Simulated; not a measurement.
**Reading a saddle point**

A first-order saddle point of TiNH5OF4, closed shell, PBE0-D4/def2-TZVP, with one imaginary mode of 341i cm⁻¹:

Ti1  (-1.166, -0.646, 0.091)
F2  (0.713, -1.271, 0.722)
F3  (-0.721, -1.390, -1.448)
F4  (-1.785, -1.581, 1.437)
F5  (-2.658, 0.128, -0.441)
H6  (1.143, 0.838, -0.333)
N7  (-0.280, 1.112, 0.337)
H8  (1.476, -0.661, 0.146)
O9  (2.001, 0.250, -0.455)
H10  (-0.857, 1.894, 0.046)
H11  (0.033, 1.296, 1.286)
H12  (2.099, 0.030, -1.388)
(Å)

Program: an electronic-structure code. Basis: def2-TZVPP and def2-QZVPP. Cores are frozen in the correlated methods. Extrapolation: Hartree–Fock as exp(−7.88 √X), correlation as X^−2.97.

(1) Which contacts change along the imaginary mode, and what lies on either side? (A judgement: the text doesn't fix the answer.)

(2) Which side is lower, and how far does the saddle lie above each? (An estimate is asked for; the value comes from the calculation.)

T1 diagnostic: at most 0.021. The start structure is not quite a true minimum (one mode of 27i cm⁻¹).

## Answers

(1) Computed: The step is TiF₄ ([F][Ti]([F])([F])[F]) + H₂O + NH₃ → TiNH₂F₃ ([NH2][Ti]([F])([F])[F]) + H₂O + HF (still joined by a long Ti–F bond), with the molecules in contact on both sides. Shortening one way: Ti1–N7, F2–H8, H6–O9; lengthening the same way: Ti1–F2, H6–N7, H8–O9.
```json
{"pair": "Ti1–N7", "one side (Å)": "2.19", "saddle (Å)": "1.98", "other side (Å)": "1.93"}
{"pair": "F2–H8", "one side (Å)": "1.94", "saddle (Å)": "1.13", "other side (Å)": "1.02"}
{"pair": "H6–O9", "one side (Å)": "1.90", "saddle (Å)": "1.05", "other side (Å)": "0.99"}
{"pair": "Ti1–F2", "one side (Å)": "1.83", "saddle (Å)": "2.08", "other side (Å)": "2.21"}
{"pair": "H6–N7", "one side (Å)": "1.03", "saddle (Å)": "1.60", "other side (Å)": "1.95"}
{"pair": "H8–O9", "one side (Å)": "0.97", "saddle (Å)": "1.21", "other side (Å)": "1.40"}
```

(2) Computed: The side with Ti1–F2, H6–N7, H8–O9 short is lower by 24.38 kcal/mol; the saddle lies 26.87 kcal/mol above it and 2.49 kcal/mol above the other (CCSD(T) at an estimated basis limit (MP2 extrapolated from triple and quadruple zeta, plus CCSD(T) − MP2 in triple zeta); electronic energies).

The step is the kind of exchange with an N–H group that builds nitride films in atomic layer and chemical vapour deposition.

Labels in which every atom is bracketed show which atoms are joined, not bond orders.

For scale, one of the runs: CCSD(T)/def2-TZVPP, 320 basis functions, launched by `dft run in.yaml --threads 4 --pin off --events-out ev --progress --plain --max-ram 66560MiB --backend cuda --devices 0, --max-vram 37GiB`. The run took 31 s on 4 CPU threads of an AMD EPYC 7R13 and a share of one NVIDIA H100 (shared host), with 0.84 GiB of host memory at its peak.
